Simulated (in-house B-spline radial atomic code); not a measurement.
# Ionising Fm VIII (Fm7+) with different functionals

Computed with a B-spline radial code for spherical atoms: scalar-relativistic (spin-free X2C) Hamiltonian, Fermi nucleus of rms radius 5.88517 fm, spin-polarised at highest spin, spherical fractional occupations for the functionals, the average over the highest-spin determinants for Hartree-Fock. The ionisation energy is the difference of two self-consistent energies, [Rn] 5f7 → [Rn] 5f6, without Breit or QED terms; ε is the level of the shell that loses the electron (its least bound occupied spin orbital). There is no spin-orbit coupling in this Hamiltonian.

Hybrids are left out here: with spherical fractional occupations of an open shell their exact exchange keeps a self-interaction that integer-occupation calculations don't have.

```csv
method,rung,ΔSCF (eV),-ε(5f) (eV)
Hartree-Fock,Hartree-Fock,119.80,122.16
LDA VWN5,LDA,121.01,110.67
LDA PW92,LDA,121.00,110.65
LDA exchange-only,LDA,119.22,108.91
PBE,GGA,120.90,110.55
PBEsol,GGA,120.88,110.54
BLYP,GGA,120.51,110.17
RPBE,GGA,120.87,110.53
PW91,GGA,120.95,110.61
BP86,GGA,120.92,110.57
AM05,GGA,120.89,110.55
OLYP,GGA,121.71,111.33
TPSS,meta-GGA,120.93,110.59
SCAN,meta-GGA,121.06,110.76
r2SCAN,meta-GGA,121.70,111.41
M06-L,meta-GGA,121.77,111.46
revTPSS,meta-GGA,120.92,110.58
```

Q: How do they compare with the NIST value?

A: NIST lists 120 eV ± 2.1 (tabulated theory, ground level to ground level). Errors run from -0.78 to +1.77 eV; all lie within about twice that uncertainty, so the table can't rank the methods. Hartree-Fock also lacks correlation.

Cost: 17 timed runs behind this took 0.29 to 2.6 s of wall time each (median 0.34 s), on one thread (processor not recorded).
